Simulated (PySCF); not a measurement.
Dipole moment (D) of eight compounds of closed-shell metals: PBE beside PBE0, computed with PySCF for isolated molecules in the bases named; differences from unrounded values. The eight are the first of their class met in an unordered collection, after screening for sound electronic states; none was chosen by its value, except that the dipole had to exceed 0.05 D. Each molecule has one DFT geometry for both levels.

| molecule | basis | PBE0 | PBE | difference |
|---|---|---|---|---|
| Al(Cl)(Me)(vinyl) (C3H6AlCl), SMILES C=[CH][Al]([CH3])[Cl] | def2-TZVP | 2.22 | 2.13 | -0.09 |
| Al(Me)(OH)(PH2) (CH₆AlOP), SMILES [CH3][Al]([OH])[PH2] | def2-TZVP | 0.64 | 0.61 | -0.03 |
| FH3OSiZn, SMILES [O]([SiH3])[Zn][F] | def2-TZVP | 0.77 | 0.70 | -0.06 |
| Al(Cl)3(NH3) (AlCl3H3N), SMILES N.[Cl][Al]([Cl])[Cl] (of its parts, which are bonded in the computed structure), neutral, multiplicity 1 | def2-TZVP | 6.22 | 6.09 | -0.13 |
| Ga(F)(OH)2(OH2) (FGaH4O3), SMILES O.[OH][Ga]([OH])[F] (of its parts, which are bonded in the computed structure), neutral, multiplicity 1 | def2-TZVP | 2.22 | 2.21 | -0.02 |
| C₂H₇GaO, SMILES C[O][GaH][CH3] | def2-TZVP | 1.04 | 0.87 | -0.17 |
| Al(H)2(Me)(MeCN) (C₃H₈AlN), SMILES N#CC.[AlH2][CH3] (of its parts, which are bonded in the computed structure), neutral, multiplicity 1 | def2-TZVP | 8.20 | 7.89 | -0.31 |
| Mg(F)(NMe2) (C2H6FMgN), SMILES C[N](C)[Mg][F] | def2-TZVP | 1.73 | 1.70 | -0.02 |

PBE lies below PBE0 in 8 and above it in 0 of the eight; the mean signed difference is -0.10 and the largest -0.31 D.
